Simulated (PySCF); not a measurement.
**Ions at one geometry of AcSF**

PySCF 2.14.0, RKS PBE0, Ac Stuttgart RSC 1997 with ECP60, S def2-SVP, F def2-SVP; non-relativistic Hamiltonian with scalar-relativistic core potentials where named; density fitting; no spin-orbit coupling; singlets restricted, open shells unrestricted. The geometry is relaxed for charge 0, singlet, vacuum:

```xyz
3

Ac   -0.1563    0.0000   -0.4148
S     1.9446    0.0000    0.9517
F    -1.9110    0.0000    0.8548
```

Energies count from the relaxed state; an electron taken off or put on is at rest in vacuum. Charges and spins are Mulliken's.

| state | energy (eV) | spin squared | charge on Ac1 (e) | spin on Ac1 (e) | dipole about the centre of mass (D) |
| --- | --- | --- | --- | --- | --- |
| charge 0, singlet, vacuum | 0.00 | 0.00 | 0.73 | 0.00 | 9.10 |
| charge +1, doublet, vacuum | 7.65 | 0.75 | 1.37 | 0.05 | 5.91 |

Question: What does the state charge -1, doublet, vacuum give?

Answer: energy (eV) -1.28, spin squared 0.75, charge on Ac1 (e) -0.14, spin on Ac1 (e) 1.01, dipole about the centre of mass (D) 4.89.

With an electron taken off (doublet) the charges change, summed by element, by Ac +0.64 e, S +0.31 e, F +0.05 e. The vertical ionisation energy is 7.65 eV, against −ε(HOMO) = 5.65 eV of the relaxed state. The level lies 2.0 eV too high, as is usual for semilocal functionals and global hybrids, which keep a self-interaction error.

With an electron put on (doublet) the charges change, summed by element, by Ac -0.87 e, S -0.11 e, F -0.02 e. The vertical electron affinity is 1.28 eV, against −ε(LUMO) = 2.47 eV of the relaxed state. The basis has no diffuse functions, which an added electron needs.

Open shells may have lower solutions than those found.

Time and hardware: 4 timed runs behind this (inputs of 3 atoms) took 3.1 to 35 s of wall time each, on 2 threads of Intel Xeon Platinum 8488C (Sapphire Rapids). The hosts were shared with other jobs.
